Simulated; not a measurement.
C2H6O2Si can be A, `CC(=O)O[SiH3]`, or B, `C=C[SiH](O)O`.

Gas-phase electronic energies from the program, PBE0-D4/def2-TZVP geometries. CCSD(T)/CBS adds triple-zeta CCSD(T) − MP2 to the extrapolated MP2 energy (def2 sets, frozen cores). Functionals use def2-TZVPP. B3LYP here is the variant with VWN-RPA as its local correlation; programs differ in this. One conformer a species, not always the lowest.

A:

```xyz
11

C     0.008   -0.878   -1.757
C     0.206    0.078   -0.626
O     0.772    1.139   -0.697
O    -0.323   -0.358    0.527
Si   -0.145    0.666    1.864
H     0.452   -1.842   -1.502
H     0.460   -0.482   -2.662
H    -1.060   -1.046   -1.910
H    -0.819   -0.092    2.942
H     1.285    0.861    2.188
H    -0.835    1.954    1.632
```

B:

```xyz
11

C    -1.173   -0.829    1.214
C    -1.082    0.017    0.190
Si    0.454    0.231   -0.819
O     1.566   -0.754   -0.113
O     0.931    1.804   -0.872
H    -2.082   -0.933    1.799
H    -0.333   -1.452    1.505
H    -1.955    0.618   -0.063
H     0.275   -0.114   -2.249
H     2.409   -0.855   -0.557
H     0.991    2.267   -0.035
```

**Question.** Which is lower in electronic energy at CCSD(T)/CBS, and by how much? (Estimate.)

**Answer.** The calculation gave: B, by 28.8 kcal/mol.

**Question.** Give E(B) − E(A) in kcal/mol with ωB97M-V, BLYP-D4, B3LYP-D4, LDA (SPW92), B3LYP, CCSD/def2-TZVPP, HF/def2-TZVPP. (An estimate is asked.)

**Answer.** The calculation gave: ωB97M-V -25.1, BLYP-D4 -22.6, B3LYP-D4 -24.1, LDA (SPW92) -20.0, B3LYP -23.6, CCSD/def2-TZVPP -26.7, HF/def2-TZVPP -23.2. None reverses the order clearly.

**Question.** Does the order hold for the free energy at 298.15 K (harmonic terms from PBE0-D4)? (Estimate.)

**Answer.** The calculation gave: Yes: G(B) − G(A) = -26.8 kcal/mol, for one conformer each.

Largest T1 diagnostic: 0.014.

In def2-TZVPP, CCSD(T) changes the Hartree–Fock value by −3.0 kcal/mol (the triples alone add +0.5 kcal/mol) and MP2 changes it by −4.5 kcal/mol. At CCSD(T), def2-SVP lies +17.6 kcal/mol from the extrapolated value and def2-TZVPP +2.6 kcal/mol.

Wall-clock times of runs on species here (11 atoms): BLYP-D4/def2-TZVPP single point (2 runs), 1.8 to 2 s each; B3LYP-D4/def2-TZVPP single point (2 runs), 3.9 to 4.1 s each; CCSD(T)/def2-SVP single point (2 runs), 4.4 to 4.6 s each; wB97M-V/def2-TZVPP single point (2 runs), 9.5 to 10 s each; PBE0-D4/def2-TZVP relaxation (2 runs), 29 s each; CCSD(T)/def2-TZVPP single point (2 runs), 2.3 to 2.4 min each. They ran on 4 threads of Arm Neoverse V2 (where recorded). Some hosts were shared, and the program was a development build.
